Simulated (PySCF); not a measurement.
An unknown gives this computed stick spectrum. Method used: TDDFT CAM-B3LYP/def2-SVPD, vertical, gas phase, core orbitals frozen in the response (PySCF). Geometries: GFN2-xTB, one conformer each.

| state | E (eV) | f | main configurations (H = HOMO, L = LUMO) |
| --- | --- | --- | --- |
| S1 | 5.43 | 0.119 | H→L (92%) |
| S2 | 5.88 | 0.048 | H-1→L (82%) |
| S3 | 6.06 | 0.060 | H→L+1 (78%) |
| S4 | 6.15 | 0.047 | H→L+2 (59%), H→L+5 (8%) |
| S5 | 6.34 | 0.130 | H→L+4 (30%), H→L+3 (30%), H-2→L (10%) |
| S6 | 6.40 | 0.010 | H-1→L+2 (37%), H-1→L+1 (36%) |
| S7 | 6.59 | 0.027 | H-2→L (64%), H→L+3 (13%) |
| S8 | 6.83 | 0.030 | H→L+5 (54%), H→L+2 (9%) |

**Question.** Which structure fits? All have the formula C5H7PS.
A. `c1(C)cpc(C)s1`
B. `CPC1=CSC=C1`
C. `CCc1pccs1`
D. `CCC1=CP=CS1`

**Answer.** B. Its S1, at 5.43 eV, is the highest among the candidates; the nearest of the others has S1 at 4.90 eV. S1 is HOMO→LUMO (92%). Löwdin shares by element: HOMO phosphorus 34%, carbon 30% or more, sulfur 12% (atoms not listed hold the other 24%); LUMO carbon 53% or more, sulfur 22% (atoms not listed hold the other 25%). At the same level the other candidates give, for their lowest levels:
- `CCc1cpcs1`: 4.90 eV (f 0.086); 5.27 eV (f 0.050); 5.34 eV (f 0.009); 5.66 eV (f 0.002); 6.30 eV (f 0.255); T1 2.98 eV; HOMO -7.86, LUMO -0.22 eV
- `Cc1cpc(C)s1`: 4.68 eV (f 0.114); 5.17 eV (f 0.056); 5.32 eV (f 0.006); 5.40 eV (f 0.001); 6.09 eV (f 0.000); T1 2.83 eV; HOMO -7.59, LUMO -0.17 eV
- `CCc1pccs1`: 4.87 eV (f 0.132); 5.22 eV (f 0.036); 5.38 eV (f 0.006); 5.68 eV (f 0.001); 6.19 eV (f 0.154); T1 2.99 eV; HOMO -7.84, LUMO -0.21 eV

Shape of the structure used: `[CH3:1][PH:2][c:3]1[cH:4][cH:5][s:6][cH:7]1`: C1–P2–C3–C4 75°.
Triplets come from the Tamm–Dancoff approximation.

Cost: 4 timed runs behind this (TDDFT CAM-B3LYP/def2-SVPD; inputs of 14 atoms) needed 36 to 68 s of wall time each, on one thread of various Arm Neoverse processors. The hosts were shared, so the times are rough.
